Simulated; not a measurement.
Charge is removed step by step from the 6d up level of the dubnium ion Db2+, starting from [Rn] 5f14 6d(up 2, down 0) 7s1. Calculated with a radial shooting solver on a logarithmic mesh with Libxc functionals: scalar-relativistic Kohn-Sham, PBE, spin-polarised, spherical densities, point nucleus; open shells are filled with parallel spins first (spin-orbit coupling, left out, can overturn this in heavy ions). At the starting occupation the eigenvalue is -19.438 eV. Estimate the energy to remove one whole electron from this level, the eigenvalue at the end, and how far E(n) bends from a straight line.

Answer. Delta-SCF 24.294 eV; final eigenvalue -29.312 eV; the deviation from the straight line is -1.234 eV at 0.5 electron removed, the largest on the grid computed. Slater's transition state (half an electron removed) gives 24.266 eV. Integrating minus the eigenvalue over the occupation (Janak's theorem) gives 24.303 eV. In this scalar-relativistic scheme the density is built from large components alone, so the theorem holds only approximately. The mean slope of the eigenvalue, de/dn, is 9.87 eV per electron.

Cost: 5 timed runs behind this took 0.43 to 0.46 s of wall time each (median 0.44 s), on one thread (processor not recorded).
